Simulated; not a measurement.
Lv I, configuration [Rn] 5f14 6d10 7s2 7p4 (a chosen configuration; the ground configuration is not known). All-electron calculation, scalar-relativistic Kohn-Sham, exchange-only LDA, spin-polarised, spherical densities, finite nucleus; open shells are filled with parallel spins first (spin-orbit coupling, left out, can overturn this in heavy ions); Fermi nuclear charge, rms radius 6.12 fm (estimated from 0.836 A^(1/3) + 0.57 fm). Program: a radial shooting solver on a logarithmic mesh with Libxc functionals.

X-ray form factor f0, the Fourier transform of the density (f0(0) = 116):

sin(theta)/lambda (1/angstrom),f0 (electrons)
0.05,114.278
0.1,109.981
0.15,104.617
0.2,99.095
0.25,93.742
0.3,88.663
0.4,79.479
0.5,71.636
0.6,64.996
0.8,54.476
1,46.587
1.25,39.323
1.5,34.020
2,26.269

Timing: the run behind this took 3.2 s of wall time on one thread (processor not recorded).
